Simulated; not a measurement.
Reactions of ClGaH4Si (`[SiH3][GaH][Cl]`).

Isolated molecules relaxed with PBE0-D4/def2-TZVP; ΔE leaves out vibrations. CBS: MP2 limit from def2 TZ/QZ plus the TZ coupled-cluster correction, frozen cores. This one scheme is used for every species. Functionals use def2-TZVPP. For Ga, Ge, Se outer-core shells are correlated without core-valence functions, which leaves a few kJ/mol of doubt a bond. Scalar relativity is left out up to krypton. Each species was taken in one conformer, which may not be the lowest.

```tsv
reaction	CCSD(T)/CBS(def2) (eV)
`[SiH3][GaH][Cl]` + `[AlH2][CH2]Cl` → `[Cl][GaH][Cl]` + `[AlH2][CH2][SiH3]`	?
`[SiH3][GaH][Cl]` + `C[NH][GeH2][F]` → `[F][GaH][Cl]` + `C[NH][GeH2][SiH3]`	0.00
`[SiH3][GaH][Cl]` + `O[Si]O` → `O[Si]O[SiH3]` + `[Cl][GaH2]`	-0.76
`[SiH3][GaH][Cl]` + `NC(O)(O)F` → `OC(O)(F)N[SiH3]` + `[Cl][GaH2]`	-0.19
`[SiH3][GaH][Cl]` + `[SiH3]CC[SeH]` → `[SiH3][CH2][GaH][Cl]` + `[SiH3]C[SeH]`	?
`[SiH3][GaH][Cl]` + `C=C(F)S[SiH3]` → `[SiH3][S][GaH][SiH3]` + `C=C(F)Cl`	0.38
`[SiH3][GaH][Cl]` + `O[SiH2][Se][SiH3]` → `[SiH3][Se][GaH][Cl]` + `O[SiH2][SiH3]`	-0.10
`[SiH3][GaH][Cl]` + H₂ → `[Cl][GaH2]` + SiH₄	0.03
`[SiH3][GaH][Cl]` + `[SiH3]CS` → `[SiH3][SiH2]CS` + `[Cl][GaH2]`	?
`[SiH3][GaH][Cl]` + CH₃SH → `CS[SiH3]` + `[Cl][GaH2]`	-0.34
```

Fill in the missing values. (Best estimate.)

Computed: `[SiH3][GaH][Cl]` + `[AlH2][CH2]Cl` → `[Cl][GaH][Cl]` + `[AlH2][CH2][SiH3]`: -1.92 eV; `[SiH3][GaH][Cl]` + `[SiH3]CC[SeH]` → `[SiH3][CH2][GaH][Cl]` + `[SiH3]C[SeH]`: -0.35 eV; `[SiH3][GaH][Cl]` + `[SiH3]CS` → `[SiH3][SiH2]CS` + `[Cl][GaH2]`: +0.23 eV.

Largest T1 diagnostic: 0.015, for `O[Si]O`.

Wall-clock times of runs on species here (2 to 13 atoms): PBE0-D4/def2-TZVPP single point (27 runs), 0.05 to 8.1 s each on 2 to 4 threads; PBE0-D4/def2-TZVP vibrational analysis (21 runs), 0.15 s to 3.1 min each on 2 to 4 threads, plus one NVIDIA H100 GPU for one of the runs. They ran on various AMD EPYC, Arm Neoverse and Intel Xeon processors (where recorded). Some hosts and some GPUs were shared, so the times are rough. The program was a development build.
